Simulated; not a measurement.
The numbers below are computed, except where a source is named.
Si+, configuration [Ne] 3s2 3p1. Code: a radial shooting solver on a logarithmic mesh with Libxc functionals. Model: Dirac Kohn-Sham, BLYP, spin-unpolarised, spherical densities, point nucleus; open shells are shared between the two j in proportion to 2j + 1; speed of light set to 205.554 atomic units (1.5 times the physical value, a model run).

Spin-orbit splittings of the eigenvalues, e(l+1/2) - e(l-1/2), with zeta = 2 splitting/(2l+1) and mean radii in bohr:

2p: occ. 6; splitting (eV) 0.2882; zeta (eV) 0.1921; <r> j=l-1/2 0.5370; <r> j=l+1/2 0.5380
3p: occ. 1; splitting (eV) 0.01867; zeta (eV) 0.01245; <r> j=l-1/2 2.465; <r> j=l+1/2 2.468

The run behind this took 0.08 s of wall time on one thread (processor not recorded).
